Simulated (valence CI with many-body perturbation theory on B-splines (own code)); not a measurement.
# Questions on Db⁸⁹⁺

Computed by valence CI with perturbative core correlation (CI+MBPT): six valence electrons over a frozen Dirac-Fock core [Ne], radial functions for each j: 9 s, 9 p, 8 d, 6 f, 3 g, 1 h, with the one-electron correlation potential Σ1, the two-electron term Σ2, the three-electron term Σ3, Breit, model QED; selected CI, second order for the rest, scaled by the run's own slope (own B-spline code, finite nucleus).

The last digits are not significant, and no measured levels were compared; by estimate large intervals hold to a few tenths of a per cent, small ones and those within an open d or f shell to about a per cent. Among the levels kept, up to 1500 cm⁻¹ of a level comes from second order outside the variational space, and about a tenth of that is noise between levels of different J, which matters for small intervals.

Levels are named by their leading jj configuration (3d3/2^4 stands for four electrons in 3d with j = 3/2), which in mixed levels can hold well under half, so a name can repeat and another be missing.

Rates and lifetimes use the calculated energies. Strong lines usually hold to 10 to 20 %, long lifetimes can be off by a factor of two.

(1) What is the ground level?

(2) Name the longest-lived excited levels whose lifetime is computed, and their main decay.

(3) How well does LS coupling describe the low levels?

(4) Where does the other parity begin?

(5) What is the ionisation energy?

Results:

(1) (3s^2 3p1/2^2 3p3/2^2) J=2, composition 67 % 3s2 3p4 3P + 33 % 3s2 3p4 1D, g = 1.307.

(2) (3s^2 3p1/2^2 3p3/2 3d3/2) J=0 at 3125.5 × 10³ cm⁻¹ lives 191 ms, mostly by M1 to (3s^2 3p1/2^2 3p3/2 3d3/2) J=1; (3s^2 3p1/2^2 3p3/2^2) J=0 at 253.85 × 10³ cm⁻¹ lives 34.9 ms, mostly by E2 to (3s^2 3p1/2^2 3p3/2^2) J=2; (3s^2 3p1/2^2 3p3/2 3d5/2) J=4 at 6280.1 × 10³ cm⁻¹ lives 2.91 ns, mostly by M1 to (3s^2 3p1/2^2 3p3/2 3d3/2) J=3.

(3) Among the lowest 20 levels the leading LS term, summed over configurations, holds 45 % on average. For single configurations the figures are 45 % in LS and 100 % in jj coupling. Terms mix most in the J = 2 level at 9629.5 × 10³ cm⁻¹, where the leading one holds 23 %.

(4) At (3s^2 3p1/2^2 3p3/2 3d3/2) J=2, 3002.4 × 10³ cm⁻¹.

(5) 13695 eV; NIST lists 13700 ± 300 eV (theoretical).

The calculation behind this took 5.5 min of wall time on one thread of Intel Xeon at 2.3 GHz. The host was shared with other jobs.
